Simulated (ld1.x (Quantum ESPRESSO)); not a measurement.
## krypton: ultrasoft pseudisation with PBE, scalar-relativistic reference atom.

ld1.x (Quantum ESPRESSO) 7.5 input, shortened:

```
&input
   title='Kr', zed=36., rel=1, dft='PBE', iswitch=3,
   config='[Ar] 3d10 4s2 4p6'
 /
 &inputp
   pseudotype=3, tm=.true., lloc=-1, rcloc=0.75,
   nlcc=.false.,
   which_augfun='PSQ', rmatch_augfun=0.70
 /
6
4S  1  0   2.00   0.00  1.25  1.50  0.0
4S  1  0   0.00   0.45  1.25  1.50  0.0
3P  2  1   6.00   0.00  0.75  0.80  0.0
4P  3  1   6.00   0.00  0.75  0.80  0.0
3D  3  2  10.00   0.00  0.85  0.95  0.0
3D  3  2   0.00  -5.20  0.85  0.95  0.0
 &test
   configts(1)='3p6 3d10 4s2 4p6'
 /
```

All-electron outer shells of the reference configuration (PBE, scalar-relativistic, ld1.x):

| shell | level (eV) | outermost node (bohr) | outermost maximum (bohr) |
| --- | --- | --- | --- |
| 2p | -1648.47 | – | 0.12 |
| 3s | -263.97 | 0.22 | 0.47 |
| 3p | -195.19 | 0.20 | 0.46 |
| 3d | -81.40 | – | 0.41 |
| 4s | -23.05 | 0.64 | 1.34 |
| 4p | -9.25 | 0.67 | 1.55 |

(1) Does the generator finish with these settings?

Answers

(1) No. ld1.x (Quantum ESPRESSO) 7.5 stopped with "compute_chi: chi too large beyond r_c": the function χ = (ε − T − V_loc)φ does not vanish beyond the cutoff radius.

The calculation behind this lasted 0.84 s of wall time on one thread (processor not recorded).
